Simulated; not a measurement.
The gradient vanishes at this geometry of O2Zr.

```xyz
3

O      1.4136     0.4120     0.0000
Zr    -0.3569     0.6134     0.0000
O     -1.0566    -1.0254     0.0000
```
Charge 0, spin multiplicity 1.

### Question
Is this stationary point a minimum or a saddle point for PBE-D3(BJ)/def2-TZVP with def2 ECPs, restricted? Give the evidence from the Hessian.

### Answer
Minimum. Modes (cm⁻¹): 304, 844, 910. The finite-difference Hessian keeps the D3 coordination weights fixed. Spin–orbit coupling is left out, which matters for heavy atoms. The multiplicity was held at 1; other spin states were not compared, and one may lie lower.
